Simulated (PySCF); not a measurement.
Ranking problems on computed properties.

Species are written as SMILES; each is one conformer at its optimised geometry, gas phase, non-relativistic unless stated; the electronic structure was computed with PySCF and density fitting.

Dipoles, sizes and rotational constants follow the conformer. The torsions of the flexible species, by atom-mapped SMILES:
- `[CH2:1]=[CH:2][PH2+:3][C:4]([CH3:5])([CH3:6])[CH3:7]`: C1–C2–P3–C4 117°, C2–P3–C4–C5 -61°
- `[CH3:1][O:2][C:3](=[O:4])[C@H:5]([CH3:6])[CH2:7][C:8]([F:9])([F:10])[F:11]`: C1–O2–C3–O4 1°, O2–C3–C5–C6 -108°, C3–C5–C7–C8 -73°, C5–C7–C8–F9 180°
- `[CH3:1][O:2]/[C:3]([CH3:4])=[CH:5]/[CH2:6][O:7][C:8]([F:9])([F:10])[F:11]`: C1–O2–C3–C4 -178°, C3–C5–C6–O7 76°, C5–C6–O7–C8 70°, C6–O7–C8–F9 50°
- `[CH3:1][PH+:2]([CH3:3])[CH:4]1[CH2:5][CH2:6][CH2:7]1`: C1–P2–C4–C5 -66°
- `[CH3:1][CH2:2][C@@H:3]1[C@H:4]([CH3:5])[P@H+:6]1[CH3:7]`: C1–C2–C3–C4 155°
- `[H]/[N:3]=[C:2](\[CH3:1])[C:4]([Cl:5])([Cl:6])[Cl:7]`: C1–C2–C4–Cl5 -69°
- `[CH:1]#[C:2][CH2:3][N:4]([CH3:5])[CH2:6][C:7]#[CH:8]`: C2–C3–N4–C5 68°, C3–N4–C6–C7 -62°

The conformers of `CC#CC1=NCCC1` aren't listed.

Problem. Rank by smallest rotational constant, highest first (PBE0-D3(BJ)/def2-SVP).
A. `C(/COC(F)(F)F)=C(/C)OC`
B. `CC([PH2+]C=C)(C)C`
C. `C[PH+](C)C1CCC1`
D. `COC(=O)[C@H](C)CC(F)(F)F`

Solution. B (1.275 GHz), C (1.107 GHz), D (0.629 GHz), A (0.535 GHz).

Problem. By how much do the two ends of that ranking differ?

Solution. By 0.740 GHz, between `C=C[PH2+]C(C)(C)C` and `CO/C(C)=C/COC(F)(F)F`.

Problem. Rank by HOMO–LUMO gap, lowest first (PBE0/def2-SVPD at GFN2-xTB geometries).
A. `C#CCN(C)CC#C`
B. `C1(=NCCC1)C#CC`
C. `[H]/N=C(\C)C(Cl)(Cl)Cl`
D. `CC[C@@H]1[C@H](C)[P@H+]1C`

Solution. B (6.37 eV), C (6.68 eV), A (7.15 eV), D (8.10 eV).

Problem. Give the two extremes of that set in kcal/mol.

Solution. `CC#CC1=NCCC1`: 147 kcal/mol; `CC[C@@H]1[C@H](C)[P@H+]1C`: 187 kcal/mol.

Problem. Rank by lowest triplet excitation (Tamm–Dancoff), highest first (TDA PBE0/def2-SVPD at GFN2-xTB geometries).
A. `CC#CC1=NCCC1`
B. `[H]/N=C(\C)C(Cl)(Cl)Cl`
C. `CC[C@@H]1[C@H](C)[P@H+]1C`
D. `C#CCN(C)CC#C`

Solution. C (5.65 eV), D (5.36 eV), B (4.09 eV), A (3.70 eV).

Problem. Give the two extremes of that set in kJ/mol.

Solution. `CC#CC1=NCCC1`: 357 kJ/mol; `CC[C@@H]1[C@H](C)[P@H+]1C`: 545 kJ/mol.

Problem. Rank by HOMO energy, lowest first (PBE0/def2-SVPD at GFN2-xTB geometries).
A. `C1(C#CC)CCCN=1`
B. `CC[C@@H]1[C@H](C)[P@H+]1C`
C. `[H]/N=C(\C)C(Cl)(Cl)Cl`
D. `C(N(CC#C)C)C#C`

Solution. B (-12.87 eV), C (-8.07 eV), A (-7.11 eV), D (-6.68 eV).

Wall-clock times: TDDFT PBE0/def2-SVPD (4 runs, 11 to 21 atoms), 29 to 44 s each on one thread; PBE0-D3(BJ)/def2-SVP geometry optimisation (4 runs, 20 to 21 atoms), 79 s to 4.1 min each on 1 to 2 threads. They ran on various AMD EPYC, Arm Neoverse and Intel Xeon processors. The times give a sense of scale, and aren't a controlled comparison. The hosts were shared with other jobs, which can slow a run.
